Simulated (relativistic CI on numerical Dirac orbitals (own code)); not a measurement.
What each ingredient does to the levels of Rg87+

Base calculation: Dirac-Coulomb-Breit CI, orbitals from a KLI potential per configuration, a model potential for QED, unscaled Slater integrals.

Configuration list (outside the closed core [Ne]): 3s²3p⁶3d⁶, 3s²3p⁵3d⁷, 3s²3p⁴3d⁸, 3s3p⁶3d⁷, 3p⁶3d⁸, 3s3p⁵3d⁸, 3s²3p⁶3d⁵4s, 3s²3p⁶3d⁵4p, 3s²3p⁴3d⁷4s, 3s²3p⁶3d⁵4d, 3s²3p⁵3d⁶4s, 3s²3p⁶3d⁵4f, 3s²3p⁶3d⁴4s², 3s²3p⁶3d⁵5s, 3s²3p⁵3d⁵4s², 3s3p⁶3d⁶4s. Levels of other configurations are missing.

Variants: (1) only the first 3 configurations; (2) only the first configuration. Shifts of the energy above 3s²3p⁶3d⁶ ³F4, in eV, for the lowest level and the first level of each name with at least 55 % of one term (blank where a level changes its place among those of its configuration and J or its character, or is not in the variant):

```csv
Level,Base,Δ(1),Δ(2)
3s²3p⁶3d⁶ ³F4,0.00,0.00,0.00
3s²3p⁶3d⁶ ³P0,52.81,+0.28,+2.15
3s²3p⁶3d⁶ ³H6,469.53,-0.28,-1.42
3s²3p⁶3d⁶ ³G5,471.62,-0.22,-1.11
3s²3p⁶3d⁶ ³F3,517.68,+0.08,+0.45
3s²3p⁶3d⁶ ³P1,519.01,+0.16,+0.67
3s²3p⁶3d⁶ ⁵D2,932.05,-0.18,-0.77
3s²3p⁶3d⁶ ⁵D0,936.30,-0.33,-0.54
3s²3p⁶3d⁶ ³H5,943.35,-0.34,-1.41
3s²3p⁶3d⁶ ¹I6,945.68,-0.39,-1.67
3s²3p⁵3d⁷ ³P°0,1043.98,+0.32,
3s²3p⁶3d⁶ ¹S0,1058.13,+0.18,+2.11
3s²3p⁵3d⁷ ³F°4,1071.16,-0.25,
3s²3p⁵3d⁷ ⁵G°5,1495.00,-0.45,
3s²3p⁵3d⁷ ³I°7,1521.37,-0.63,
3s²3p⁵3d⁷ ³H°6,1546.67,-0.09,
```

At this charge energies of transitions that change n are usually good to better than 1 %, and those within a shell (Δn = 0) to a few per cent.

Ionisation energy from the two ground configurations alone: base 12875.2 eV.

LS names give the leading component of a level, which can be under half, so a name can repeat, a term be missing and a line seem to break the LS rules.

Run times: 3 timed runs behind this took 0.08 to 2.2 s of wall time each, on one thread (processor not recorded).
